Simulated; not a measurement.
Values are calculated unless marked as measured or tabulated.
Valence configurations of Pu+ (all share [Rn]). Code: a radial shooting solver on a logarithmic mesh with Libxc functionals. Model: scalar-relativistic Kohn-Sham, r2SCAN, spin-unpolarised, spherical densities, finite nucleus; meta-GGA in the generalised Kohn-Sham scheme; Fermi nuclear charge, rms radius 5.8948 fm. Energies are relative to 5f6 7s1; eigenvalues in eV.

valence          E (eV)    e(5f)   e(6d)   e(7p)    e(7s)
5f6 7s1           0.000   -7.917       -       -   -8.709
5f4 7s1 7p2      15.523  -20.723       -  -7.795  -12.925
5f4 7p3          20.654  -21.991       -  -8.306        -
5f6 6d1           2.069   -6.817  -5.866       -        -
5f7               1.952   -4.209       -       -        -
5f5 6d1 7s1       2.421  -11.240  -7.751       -   -9.400
5f5.5 6d0.5 7s1   0.937   -9.543  -7.182       -   -9.063
5f4.5 6d1.5 7s1   4.487  -12.995  -8.313       -   -9.715
5f5 7s1 7p1       5.264  -14.070       -  -6.495  -10.901
5f5 6d0.5 7s1.5   1.586  -11.921  -8.176       -   -9.869

NIST lists [Rn] 5f6 7s1 as the ground configuration; this level of theory agrees among the configurations tried. The energies are those of spherical spin-averaged densities, not of single terms.

Timing: 10 timed runs behind this needed 0.19 to 0.33 s of wall time each (median 0.23 s), on one thread (processor not recorded).
